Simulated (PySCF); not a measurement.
Family: butyltin and kin on the adamantane-like cage (RSn)4O6. All species are isolated molecules in the gas phase. Each species was relaxed from one start; no search for lower structures was made at this level. In the def2 sets, heavy atoms carry core potentials.

The brightest of the four lowest singlets (TDA) from two functionals at the same geometries (PBE0-D3(BJ)/def2-SVP), both in PySCF: PBE-D3(BJ)/def2-SVP and B3LYP-D3(BJ)/def2-SVP. B3LYP has the VWN-RPA correlation part, as in Gaussian. Excitations are Tamm–Dancoff values on a coarser integration grid. The basis has no diffuse functions, so Rydberg states are missing or too high.

```json
[
 {"species": "R = H ((HSn)4O6)", "PBE-D3(BJ)/def2-SVP (eV)": "4.40", "B3LYP-D3(BJ)/def2-SVP (eV)": "5.29"},
 {"species": "R = CH3 ((CH3Sn)4O6)", "PBE-D3(BJ)/def2-SVP (eV)": "4.33", "B3LYP-D3(BJ)/def2-SVP (eV)": "5.22"},
 {"species": "R = CH2=CH", "PBE-D3(BJ)/def2-SVP (eV)": "4.25", "B3LYP-D3(BJ)/def2-SVP (eV)": "5.17"}
]
```

Over these rows, drawn at random from the members with no instability flagged (it was tested for open shells, ions and some series alone), PBE minus B3LYP-D3(BJ): mean -0.90 eV, from -0.92 eV to -0.89 eV.
